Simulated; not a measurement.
Reaction (redistribution): `COB(O)F` + `[F][In]([SH])[SH]` → `COB(O)S` + `[F][In]([F])[SH]`

Program: an electronic-structure code. Geometries: PBE0-D4/def2-TZVP. ΔE: electronic, gas phase. CBS: MP2 limit from def2 TZ/QZ plus the TZ coupled-cluster correction, frozen cores. This one scheme is used for every species. DFT in def2-TZVPP. B3LYP here is the variant with VWN-RPA as its local correlation; programs differ in this. def2 core potentials past Kr. For In outer-core shells are correlated without core-valence functions, which leaves a few kJ/mol of doubt a bond. Each species was taken in one conformer, which may not be the lowest.

`COB(O)F`:

Z-matrix (Å, degrees):
```
C
O 1 1.414
H 1 1.092 2 108.7
H 1 1.092 2 108.8 3 -118.3
H 1 1.091 2 111.8 3 120.8
B 2 1.344 1 122.2 3 -121.5
F 6 1.336 2 117.4 1 -180.0
O 6 1.361 2 122.7 1 0.0
H 8 0.959 6 112.6 2 180.0
```

`[F][In]([SH])[SH]`:

```xyz
6

F    -1.589    1.520   -0.594
In   -0.251    0.156   -0.230
S     0.716    0.329    1.916
S     0.119   -1.362   -1.994
H    -0.043    1.402    2.204
H     1.047   -2.046   -1.302
```

`COB(O)S`:

Z-matrix (Å, degrees):
```
C
O 1 1.412
H 1 1.089 2 107.7
H 1 1.094 2 111.1 3 -119.3
H 1 1.094 2 111.1 3 119.3
B 2 1.358 1 122.2 3 -179.8
S 6 1.826 2 121.2 1 0.0
O 6 1.360 2 119.4 1 -180.0
H 7 1.341 6 94.3 2 180.0
H 8 0.962 6 111.4 2 0.0
```

`[F][In]([F])[SH]`:

Cartesian coordinates in Å:
```
F -1.340 -0.516 1.482
In 0.187 0.181 0.521
F 1.445 1.049 1.698
S 0.438 -0.027 -1.797
H -0.730 -0.687 -1.904
```

Task: Is it downhill or uphill in electronic energy at CCSD(T)/CBS, and by how much? (Best estimate.)

Result: the program gave: Uphill: ΔE = +119.1 kJ/mol.

Task: What do these levels give: r2SCAN-D4, PBE0-D4, ωB97X-V, PBE, r2SCAN, PBE0, B3LYP, HF/def2-TZVPP, MP2/def2-TZVPP, HF/CBS(def2), MP2/CBS(def2), CCSD/CBS(def2)? (An estimate is asked.)

Result: the program gave: r2SCAN-D4 117.7, PBE0-D4 120.8, ωB97X-V 113.8, PBE 111.9, r2SCAN 118.1, PBE0 122.2, B3LYP 123.2, HF/def2-TZVPP 140.3, MP2/def2-TZVPP 122.5, HF/CBS(def2) 137.8, MP2/CBS(def2) 118.5, CCSD/CBS(def2) 123.1 kJ/mol.

Largest T1 diagnostic among the species: 0.016.

In def2-TZVPP, CCSD(T) changes the Hartree–Fock value by −17.1 kJ/mol (the triples alone add −3.9 kJ/mol) and MP2 changes it by −17.8 kJ/mol. From PBE to PBE0 (25 % exact exchange), in def2-TZVPP and without D4, ΔE moves by +10.4 kJ/mol.

Wall-clock times of runs on species here (5 to 10 atoms): PBE0-D4/def2-TZVPP single point (4 runs), 1.4 to 6 s each on 2 to 4 threads; r2SCAN-D4/def2-TZVPP single point (4 runs), 2.2 to 9.5 s each on 2 to 4 threads; wB97X-V/def2-TZVPP single point (4 runs), 3.4 to 13 s each on 2 to 4 threads; PBE0-D4/def2-TZVP relaxation (4 runs), 11 to 52 s each on 2 to 4 threads, plus one NVIDIA H100 GPU for one of the runs; CCSD(T)/def2-TZVPP single point (4 runs), 12 s to 2.7 min each on 2 to 4 threads, plus one NVIDIA H100 GPU for one of the runs; PBE0-D4/def2-TZVP vibrational analysis (3 runs), 33 s to 2.7 min each on 2 to 4 threads. They ran on AMD EPYC 7R13 or Arm Neoverse V2 (where recorded). Some hosts and some GPUs were shared with other jobs. The program was a development build.
